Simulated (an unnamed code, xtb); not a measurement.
One start, two levels: GeF(CH3)3, start shape: tetrahedral.

```xyz
14

Ge     0.1537     0.3259     0.3430
F      0.6829     1.4477     1.5238
C     -0.1360     1.2271    -1.3002
H      0.0897     2.2866    -1.1788
H      0.5127     0.8035    -2.0668
H     -1.1771     1.1101    -1.6007
C     -1.4648    -0.4792     0.9164
H     -2.0659    -0.7467     0.0474
H     -1.2405    -1.3767     1.4927
H     -2.0195     0.2227     1.5391
C      1.4759    -1.0127     0.1053
H      1.4390    -1.3826    -0.9194
H      2.4610    -0.5902     0.3033
H      1.2887    -1.8355     0.7951
```
Charge 0, spin multiplicity 1.

With GFN2-xTB as run in xtb 6.7.1 the first stationary point (first-order saddle, 80i cm⁻¹; Cs, four-coordinate with largest angles of 115° and 115°, probably held by the symmetry of the start) lies 10.1 kcal/mol below the start; after following the imaginary mode down by a further 0.36 kcal/mol, the intended bonds are there, in a shape that is four-coordinate with largest angles of 115° and 115°; point group C3v.

Question: What does PBE0/def2-TZVP, restricted (unnamed code) give from the same start?

Answer: The same connectivity: the first stationary point (first-order saddle, 107i cm⁻¹; Cs, tetrahedral, probably held by the symmetry of the start) lies 5.66 kcal/mol below the start; after following the imaginary mode down by a further 0.68 kcal/mol, the intended bonds are there, in a shape that is tetrahedral; point group C3v.
Bonds (Å): Ge1–F2 1.759, Ge1–C3 1.944, Ge1–C7 1.944, Ge1–C11 1.944, C3–H4 1.091, C3–H5 1.091, C3–H6 1.092, C7–H8 1.092, C7–H9 1.091, C7–H10 1.091, C11–H12 1.092, C11–H13 1.091, C11–H14 1.091; angles (°): F2–Ge1–C3 105.1, F2–Ge1–C7 105.1, F2–Ge1–C11 105.1, C3–Ge1–C7 113.5, C3–Ge1–C11 113.5, C7–Ge1–C11 113.5, Ge1–C3–H4 110.1, Ge1–C3–H5 110.1, Ge1–C3–H6 110.7, H4–C3–H5 108.7, H4–C3–H6 108.6, H5–C3–H6 108.6, Ge1–C7–H8 110.7, Ge1–C7–H9 110.1 (the first ones only).  Bonds are judged by distance (1.2 times the sum of covalent radii, 1.32 for bridging hydrogen, 1.5 where pieces are held stiffly; atoms across a flat four-ring of two O, N, S or halogen bridges, and doubly bridged s-block atoms, are not joined).
